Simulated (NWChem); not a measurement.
Molecule: CH7AlO; SMILES of its parts CO.[AlH3]

```xyz
10

Al    -0.1074    -1.3069     0.0038
H     -1.0149    -1.2108    -1.3189
H      1.3350    -1.9867    -0.1576
H     -0.8790    -1.3871     1.4020
C     -0.3585     1.7012    -0.0109
O      0.5711     0.5957     0.0837
H      0.1677     2.6352     0.2017
H     -1.1145     1.5194     0.7527
H     -0.8263     1.7290    -0.9990
H      1.3102     0.7181    -0.5350
```
Atoms are numbered in this order, from 1.

Results from NWChem. Pople sets run with spherical d functions. The geometry was optimised at B3LYP/6-31G* (spherical d). Total energies compare along this basis series because the functional is fixed.

| level | basis functions | energy (Ha) | highest occupied level (eV) | orbital gap (eV) | dipole (D) | relative time |
|---|---|---|---|---|---|---|
| PBE/STO-3G | 26 | -355.1879 | -2.94 | 7.14 | 4.78 | 1 |
| PBE/3-21G | 45 | -357.6694 | -6.08 | 5.42 | 5.40 | 1 |
| PBE/6-31G* | 60 | -359.6302 | -6.09 | 5.22 | 5.13 | 2 |
| PBE/6-31+G* | 72 | -359.6368 | -6.19 | 4.73 | 5.06 | 3 |
| PBE/6-311G** | 104 | -359.6974 | -6.17 | 4.97 | 5.10 | 4 |
| PBE/6-311++G** | 123 | -359.7008 | -6.21 | 4.65 | 4.96 | 8 |

The last column is a rough cost ratio, cheapest run = 1.
